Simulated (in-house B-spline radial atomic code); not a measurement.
Ionisation energies with and without relativity, with size and susceptibility from the Dirac run. Dirac energy differences include first-order Breit, QED and recoil terms. NIST's values go from ground level to ground level; the uncertainty of those that are theory runs from under 0.1 % in few-electron ions to several per cent in heavy many-electron ones. Computed with an all-electron radial atomic-structure program (B-spline basis): non-relativistic Hartree-Fock and Dirac-Hartree-Fock, averages of the configuration (point nuclei without relativity, finite nuclei with it).

For ions that NIST doesn't list, the configuration is carried over from the isoelectronic series.

| ion | configuration | configuration after | ionisation non-relativistic (eV) | ionisation Dirac Breit and QED (eV) | tabulated value (eV) | tabulated kind | radius at density 0.001 (bohr) | diamagnetic susceptibility (10⁻⁶ cm³/mol) |
| --- | --- | --- | --- | --- | --- | --- | --- | --- |
| B+ | [He] 2s2 | [He] 2s1 | 23.44 | 23.45 | 25.15483 | measured | 3.351 | -6.282 |
| Ne+ | [He] 2s2 2p5 | [He] 2s2 2p4 | ? | ? | ? | measured | ? | ? |
| Ca+ | [Ar] 4s1 | [Ne] 3s2 3p6 | 11.31 | 11.35 | 11.87172 | measured | 4.349 | -24.609 |
| Zn+ | [Ar] 3d10 4s1 | [Ar] 3d10 | 16.56 | 16.83 | 17.96439 | measured | 3.671 | -17.718 |
| Cd+ | [Kr] 4d10 5s1 | [Kr] 4d10 | 14.82 | 15.54 | 16.90831 | measured | 3.902 | -30.473 |
| Ba+ | [Xe] 6s1 | [Kr] 4d10 5s2 5p6 | 9.06 | 9.36 | 10.00383 | measured | 4.752 | -53.613 |
| Ir+ | [Xe] 4f14 5d7 6s1 | [Xe] 4f14 5d7 | ? | ? | ? | semi-empirical | ? | ? |
| Fr+ | [Xe] 4f14 5d10 6s2 6p6 | [Xe] 4f14 5d10 6s2 6p5 | ? | ? | ? | semi-empirical | ? | ? |
| Pu+ | [Rn] 5f6 7s1 | [Rn] 5f6 | 9.21 | 10.65 | 11.5 | semi-empirical | 4.626 | -59.653 |
| No+ | [Rn] 5f14 7s1 | [Rn] 5f14 | 9.82 | 11.83 | 12.93 | tabulated theory | 4.362 | -52.055 |
| Rf+ | [Rn] 5f14 6d1 7s2 | [Rn] 5f14 7s2 | 16.22 | 12.84 | 14.35 | tabulated theory | 4.643 | -57.615 |
| Ds+ | [Rn] 5f14 6d7 7s2 | [Rn] 5f14 6d6 7s2 | 25.01 | 20.29 | - | - | 4.189 | -56.226 |

(1) Fill in the row of Ne+.

(2) Fill in the row of Ir+.

(3) Fill in the row of Fr+.

## Answers

(1) ionisation non-relativistic (eV): 41.05; ionisation Dirac Breit and QED (eV): 41.02; tabulated value (eV): 40.96297; radius at density 0.001 (bohr): 2.578; diamagnetic susceptibility (10⁻⁶ cm³/mol): -5.346.

(2) ionisation non-relativistic (eV): 13.60; ionisation Dirac Breit and QED (eV): 15.67; tabulated value (eV): 17; radius at density 0.001 (bohr): 4.112; diamagnetic susceptibility (10⁻⁶ cm³/mol): -41.507.

(3) ionisation non-relativistic (eV): 21.03; ionisation Dirac Breit and QED (eV): 21.50; tabulated value (eV): 22.4; radius at density 0.001 (bohr): 4.217; diamagnetic susceptibility (10⁻⁶ cm³/mol): -51.99.

Time and hardware: 48 timed runs behind this took 0.02 to 3.6 s of wall time each (median 0.28 s), on one thread (processor not recorded).
